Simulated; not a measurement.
## Loss of HF: GaHF2 → GaF + HF

Species: GaHF2 `[F][GaH][F]`, singlet; GaF, singlet; HF (hydrogen fluoride), singlet. 

Shapes, held fixed at every level: PBE0-D4/def2-TZVP. Programs: an electronic-structure code. The zero-point and thermal change to 298 K, harmonic and unscaled (PBE0-D4/def2-TZVP), is +4.8 kJ/mol.

**Question.** Estimate ΔH(298 K) of this reaction.

**Answer.** The highest level, CCSD(T)/def2-TZVPP, gives ΔH(298 K) = +81.9 kJ/mol; the levels span +71.6 to +110.5. The column of differences is taken from that level and isn't an error. No measured value is set beside it here. Relativity is left out for Ga. Outer-core shells of Ga are correlated in most correlated rows, in sets that cover them unevenly. Core time is wall time times threads, on shared x86 and Arm servers, and rough.

```csv
level,kind,ΔH(298 K) (kJ/mol),less CCSD(T)/def2-TZVPP,core time (sum over the molecules)
SPW92/def2-TZVPP,LDA,+85.5,+3.6,3.2 s
PBE0-D4/def2-TZVPP,global hybrid,+71.6,-10.3,4.5 s
r2SCAN0-D4/def2-TZVPP,global hybrid,+88.5,+6.6,9.3 s
wB97X-V/def2-TZVPP,range-separated hybrid,+86.1,+4.2,11 s
MP2/def2-SVP,perturbation theory,+110.5,+28.6,–
CCSD/def2-TZVPP,coupled cluster or CI,+81.0,-0.9,–
CCSD(T)/def2-TZVPP,coupled cluster or CI,+81.9,0.0,17 s
```

Time and hardware: 21 timed runs behind this (inputs of 2 to 4 atoms) took 0.15 to 11 s of wall time each (median 0.76 s), on 2 to 4 threads of AMD EPYC 7R13 or Arm Neoverse V2 (where recorded). Some hosts were shared, so the times are rough. The program was a development build.
